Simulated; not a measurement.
The numbers below are computed, except where a source is named.
Bk4+, 93 electrons, occupied as 1s1 2s2 2p6 3s2 3p6 3d10 4s2 4p6 4d10 4f14 5s2 5p6 5d10 5f8 6s2 6p6 (not the ground configuration). Level of theory: scalar-relativistic Kohn-Sham, PBE, spin-unpolarised, spherical densities, finite nucleus; Fermi nuclear charge, rms radius 5.82 fm (estimated from 0.836 A^(1/3) + 0.57 fm) (a radial shooting solver on a logarithmic mesh with Libxc functionals).

Local quantities along the radius. ELF = 1/(1 + alpha^2) is the electron localisation function; alpha = (tau - tau_W)/tau_unif compares the Pauli kinetic energy density with that of the uniform gas. tau is taken from the large components.

r (bohr)    ELF    alpha
0.00124   0.997  0.05734
0.001432  0.996  0.06315
0.001654  0.995  0.07032
0.00191   0.994  0.07931
0.002224  0.992  0.09146
0.002568  0.989   0.1064
0.002966  0.984   0.1261
0.003425  0.977   0.1525
0.003956  0.966   0.1885
0.004568  0.946   0.2389
0.005318  0.910   0.3153
0.006142  0.849   0.4213
0.007093  0.751   0.5759
0.008192  0.610   0.7995
0.009461  0.449    1.108
0.01093   0.311    1.490
0.01262   0.224    1.860
0.01469   0.192    2.054
0.01696   0.213    1.920
0.01959   0.293    1.554
0.02263   0.429    1.154
0.02613   0.581   0.8491
0.03018   0.695   0.6631
0.03513   0.750   0.5780
0.04057   0.739   0.5940
0.04686   0.659   0.7200
0.05412   0.512   0.9760
0.0625    0.381    1.275
0.07218   0.358    1.338
0.08403   0.469    1.065
0.09704   0.619   0.7848
0.1121    0.699   0.6567
0.1294    0.665   0.7103
0.1495    0.502   0.9959
0.1726    0.335    1.409
0.201     0.358    1.338
0.2321    0.547   0.9094
0.268     0.692   0.6672
0.3096    0.705   0.6463
0.3575    0.585   0.8426
0.4129    0.374    1.294
0.4768    0.302    1.521
0.5551    0.466    1.071
0.6411    0.623   0.7780
0.7404    0.619   0.7849
0.855     0.517   0.9665
0.9875    0.428    1.155
1.14      0.431    1.149
1.328     0.509   0.9812
1.533     0.569   0.8711
1.771     0.552   0.9000
2.045     0.443    1.122
2.362     0.260    1.686
2.727     0.097    3.045
3.175     0.020    7.023
3.667     0.003    19.46
4.235     0.000    69.17
4.891     0.000    322.3

On this mesh the ELF has minima near r = 0.015, 0.072, 0.17, 0.48, 0.99 bohr, which separate the shells, and maxima near 0.035 (0.75), 0.11 (0.70), 0.31 (0.71), 0.64 (0.62), 1.5 (0.57).

Self-consistent cycle (total energy in hartree, residual of the potential): 1: -27138.23652, 2e+01; 2: -27161.09185, 9e+00; 3: -27167.64778, 2e+00; 4: -27168.15921, 1e+00; 5: -27168.34889, 1e-01; 6: -27168.35306, 2e-02; 7: -27168.35263, 5e-03; 8: -27168.35258, 2e-03; 9: -27168.35256, 1e-05; 10: -27168.35256, 6e-06; 11: -27168.35256, 1e-05; 12: -27168.35256, 6e-07; 13: -27168.35256, 3e-08; 14: -27168.35256, 1e-08.

Cost: the calculation behind this took 0.16 s of wall time on one thread of Arm Neoverse V2. The host was shared with other jobs.
